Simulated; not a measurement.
Total energies of NbCp2(NCO)2 (C₁₂H₁₀N₂NbO₂) from the program at LC-ωPBE/def2-TZVP, gas phase (1 Eh = 27.2114 eV = 2625.5 kJ/mol). The reference geometry is relaxed at PBE-D4/def2-SVP.

```json
{"state": "charge 0 doublet", "geometry": "reference", "energy (Eh)": "-780.13532"}
{"state": "charge 1 singlet", "geometry": "reference", "energy (Eh)": "-779.88366"}
{"state": "charge -1 singlet", "geometry": "reference", "energy (Eh)": "-780.17983"}
{"state": "free Nb atom (sextet)", "geometry": "–", "energy (Eh)": "-56.83201"}
{"state": "free C atom (triplet)", "geometry": "–", "energy (Eh)": "-37.82224"}
{"state": "free H atom (doublet)", "geometry": "–", "energy (Eh)": "-0.50601"}
{"state": "free N atom (quartet)", "geometry": "–", "energy (Eh)": "-54.56726"}
{"state": "free O atom (triplet)", "geometry": "–", "energy (Eh)": "-75.04943"}
```

In the def2 sets Nb takes a core potential; there is no spin–orbit coupling. LC-ωPBE has ω = 0.4 bohr⁻¹. Single mean-field runs in def2-TZVP are fitted with def2-universal-jkfit.

Problem. Work out the vertical ionisation energy to the singlet.

Solution. E(charge 1 singlet) − E(charge 0 doublet) = -779.88366 − (-780.13532) = 0.25166 Eh = 6.85 eV. For comparison, −ε of the highest occupied level of the spin that leaves is 7.85 eV at this level, 1.00 eV more.

Problem. Work out the vertical electron affinity, to the singlet.

Solution. E(charge 0 doublet) − E(charge -1 singlet) = -780.13532 − (-780.17983) = 0.04451 Eh = 1.21 eV. The basis lacks diffuse functions, which makes affinities too small.

Problem. Give the fundamental gap IE − EA, the Mulliken electronegativity (IE + EA)/2 and the hardness (IE − EA)/2.

Solution. From the values in Eh: IE − EA = 0.25166 − 0.04451 = 0.20715 Eh = 5.64 eV; (IE + EA)/2 = 4.03 eV; (IE − EA)/2 = 2.82 eV.

Problem. What is the binding energy per atom against free atoms?

Solution. Atoms: 1 × (-56.83201) + 12 × (-37.82224) + 10 × (-0.50601) + 2 × (-54.56726) + 2 × (-75.04943) = -774.99237 Eh. Binding: -774.99237 − (-780.13532) = 5.14295 Eh = 139.95 eV, or 5.18 eV for each of 27 atoms (no zero-point energy, no counterpoise term).

Timing: 3 timed runs behind this (LC-wPBE/def2-TZVP single point; inputs of 27 atoms) took 8.5 to 11 s of wall time each, on one NVIDIA H100 GPU, with 2 threads of AMD EPYC 7R13. Launch command: `dft run in.yaml --threads 2 --pin off --events-out ev --progress --plain --max-ram 32768MiB --backend cuda --devices 0, --max-vram 18GiB`. The hosts and some GPUs were shared with other jobs. The program was a development build.
